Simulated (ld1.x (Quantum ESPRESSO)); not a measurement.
# berkelium: excitation energies, all-electron against TM

ld1.x (Quantum ESPRESSO) 7.5 input, shortened:

```
&input
   title='Bk', zed=97., rel=1, dft='PBE', iswitch=3,
   config='[Rn] 5f9 6d0 7s1.75 7p0.25'
 /
 &inputp
   pseudotype=2, tm=.true., lloc=1,
   nlcc=.false.
 /
4
7S  1  0   1.75   0.00  2.50  2.50  0.0
6D  3  2   0.00   0.00  2.65  2.65  0.0
5F  4  3   9.00   0.00  1.50  1.50  0.0
7P  2  1   0.25   0.00  3.35  3.35  0.0
 &test
   configts(1)='5f9 6d0 7s1.75 7p0.25'
 /
```

Energies are relative to the spin-unpolarised reference configuration 5f9 6d0 7s1.75 7p0.25; without spin polarisation the order of configurations can differ from experiment. The frozen-core shift is the all-electron ΔE with the core orbitals held at their reference shape minus the fully relaxed ΔE.

Q: Give the all-electron excitation energy and the error of the potential for: 5f9 6d0 7s2 7p0; 5f9 6d0 7s1 7p0; 5f9 6d0 7s0 7p0; 5f8 6d0 7s2 7p0; 5f8 6d1 7s1 7p0; 5f9 6d0 7s1 7p1; 5f8 6d1 7s2 7p0.

A:

```json
{"valence configuration": "5f9 6d0 7s2 7p0", "charge": "0", "ΔE all-electron (eV)": "-0.768", "error AE − PS (meV)": "+1.4", "frozen-core shift (meV)": "-0.6"}
{"valence configuration": "5f9 6d0 7s1 7p0", "charge": "+1", "ΔE all-electron (eV)": "5.756", "error AE − PS (meV)": "+14", "frozen-core shift (meV)": "+10"}
{"valence configuration": "5f9 6d0 7s0 7p0", "charge": "+2", "ΔE all-electron (eV)": "17.935", "error AE − PS (meV)": "+232", "frozen-core shift (meV)": "+63"}
{"valence configuration": "5f8 6d0 7s2 7p0", "charge": "+1", "ΔE all-electron (eV)": "8.562", "error AE − PS (meV)": "-1167", "frozen-core shift (meV)": "+429"}
{"valence configuration": "5f8 6d1 7s1 7p0", "charge": "+1", "ΔE all-electron (eV)": "10.700", "error AE − PS (meV)": "-822", "frozen-core shift (meV)": "+295"}
{"valence configuration": "5f9 6d0 7s1 7p1", "charge": "0", "ΔE all-electron (eV)": "2.422", "error AE − PS (meV)": "+11", "frozen-core shift (meV)": "+5.6"}
{"valence configuration": "5f8 6d1 7s2 7p0", "charge": "0", "ΔE all-electron (eV)": "3.448", "error AE − PS (meV)": "-730", "frozen-core shift (meV)": "+243"}
```

These tests converged, but a pseudo level misses the all-electron one widely, so the file describes the atom poorly there or has found another state: 5f8 6d0 7s2 7p0: 5f by 2.6 eV (a node warning on the way); 5f8 6d1 7s1 7p0: 5f by 2.1 eV; 5f8 6d1 7s2 7p0: 5f by 1.9 eV. A variational frozen-core shift is positive and of second order in the change. This column holds negative values, so the frozen-core run of ld1.x carries numerical noise or an error of first order here, and the column gives no more than the rough size of the effect.

Note: ghost state, extra bound levels that the all-electron valence spectrum of the same l lacks: s at -38.1 eV. A true bound ghost makes a file unfit for plane-wave use.

Time and hardware: the run behind this took 3.7 s on one thread (processor not recorded).
